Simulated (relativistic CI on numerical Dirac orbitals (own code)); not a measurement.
## Cm⁶⁺: q coefficients and field-shift factors

Method of calculation: Dirac-Coulomb-Breit CI, separate exchange-only KLI orbitals for each configuration, derivatives by finite differences, unscaled Slater integrals, QED left out (own radial code, finite nucleus).

Configurations in the expansion (outside the closed core [Rn]): 5f4, 5f3.6d, 5f3.7s, 5f3.7p, 5f2.7s2. Levels of other configurations are missing.

With x = (α/α₀)² − 1 an excitation energy changes as ω = ω₀ + qx; K = 2q/ω₀ is the relative enhancement. Terms are leading LS components, so labels can repeat. The field-shift factor is F = δν/δ⟨r²⟩ for the transition from the lowest level.

Lowest level 5f4 5I_4.

```tsv
Level	ω₀ (cm⁻¹)	q (cm⁻¹)	F (GHz/fm²)
5f4 5I_5	6661.7	6852	2.77
5f4 5I_6	12408.6	10830	4.64
5f4 5F_2	16142.7	-2825	1.44
5f4 5I_7	17052.8	11970	5.58
5f4 5F_1	18590.6	4580	3.79
5f4 3G_4	19899.2	1220	3.11
5f4 5I_8	20889.9	11540	5.99
5f4 5F_3	21978.8	5501	4.5
5f4 5G_2	23689.4	3712	4.22
5f4 5S_2	24326.1	7121	5.21
5f4 5G_3	24914.8	3851	4.44
5f4 3K_6	25845.0	9219	6.13
5f4 3L_7	27756.6	9844	6.52
```

At this charge configurations can still be misplaced by up to about 7 % of their energy. Terms inside the open d or f shell come out 10 to 20 % too wide with unscaled integrals. Levels and lines within the n = 5 or 6 shells can be off by up to 10 % or somewhat more, and those that change n by about 2 %, since core polarisation is missing.

Q: Which transition from the lowest level has the largest |K|?

A: 5f4 5I_5 at 6661.7 cm⁻¹, K = 2.06.
